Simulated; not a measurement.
Reactions of `CCCCC(=O)CCCC`.

Gas-phase electronic energies from the program, PBE0-D4/def2-TZVP geometries. CCSD(T)/CBS adds triple-zeta CCSD(T) − MP2 to the extrapolated MP2 energy (def2 sets, frozen cores). This one scheme is used for every species. Functionals use def2-TZVPP. B3LYP here is the variant with VWN-RPA as its local correlation; programs differ in this. def2 core potentials past Kr. For Te outer-core shells are correlated without core-valence functions, which leaves a few kJ/mol of doubt a bond. One conformer a species, not always the lowest.

```json
{"reaction": "`CCCCC(=O)CCCC` + ethanol → `CCCCC(C)O` + `CCCCC=O`", "B3LYP-D4 (kcal/mol)": "4.9", "ωB97M-V (kcal/mol)": "4.4", "ωB97X-V (kcal/mol)": "4.7"}
{"reaction": "`CCCCC(=O)CCCC` + `CC(C)CO` → `CCCCC(=O)OCC(C)C` + `CCCC`", "B3LYP-D4 (kcal/mol)": "-14.9", "ωB97M-V (kcal/mol)": "-14.3", "ωB97X-V (kcal/mol)": "-14.8"}
{"reaction": "`CCCCC(=O)CCCC` + H₂ → `CCCCC(=O)CC` + ethane", "B3LYP-D4 (kcal/mol)": "-13.8", "ωB97M-V (kcal/mol)": "-12.7", "ωB97X-V (kcal/mol)": "-12.8"}
{"reaction": "`CCCCC(=O)CCCC` + H₂Te → `CCC[TeH]` + `CCCCC(C)=O`", "B3LYP-D4 (kcal/mol)": "-1.4", "ωB97M-V (kcal/mol)": "-0.1", "ωB97X-V (kcal/mol)": "0.2"}
{"reaction": "`CCCCC(=O)CCCC` + `C#CCCCC` → `C#CCCCCCCC` + `CCCCC(C)=O`", "B3LYP-D4 (kcal/mol)": "0.7", "ωB97M-V (kcal/mol)": "0.5", "ωB97X-V (kcal/mol)": "0.6"}
{"reaction": "`CCCCC(=O)CCCC` → `CC(=O)C(C)(C)C(C)(C)C`", "B3LYP-D4 (kcal/mol)": "2.9", "ωB97M-V (kcal/mol)": "-0.1", "ωB97X-V (kcal/mol)": "1.3"}
{"reaction": "`CCCCC(=O)CCCC` + `[OH][AlH2]` → `CCC[O][AlH2]` + `CCCCC(C)=O`", "B3LYP-D4 (kcal/mol)": "8.7", "ωB97M-V (kcal/mol)": "10.3", "ωB97X-V (kcal/mol)": "9.7"}
{"reaction": "`CCCCC(=O)CCCC` + `CC(C)N` → `CCCCNC(C)C` + `CCCCC=O`", "B3LYP-D4 (kcal/mol)": "14.3", "ωB97M-V (kcal/mol)": "15.1", "ωB97X-V (kcal/mol)": "14.9"}
```

Task: Give the CCSD(T)/CBS values in the same order. (Estimate.)

Result: The calculation gave: 4.4, -12.9, -12.3, -1.9, 0.7, -0.5, 11.7, 15.8 kcal/mol.

Largest T1 diagnostic: 0.012, for `[OH][AlH2]`.

Wall times of runs on species here (2 to 29 atoms): PBE0-D4/def2-TZVPP single point (20 runs), 0.05 to 12 s each on 2 to 4 threads, plus one NVIDIA H100 GPU for 10 of the runs; PBE0-D4/def2-TZVP vibrational analysis (9 runs), 0.15 s to 4.1 min each on 2 to 4 threads, plus one NVIDIA H100 GPU for one of the runs. They ran on various AMD EPYC, Arm Neoverse and Intel Xeon processors (where recorded). Some hosts and some GPUs were shared with other jobs. The program was a development build.
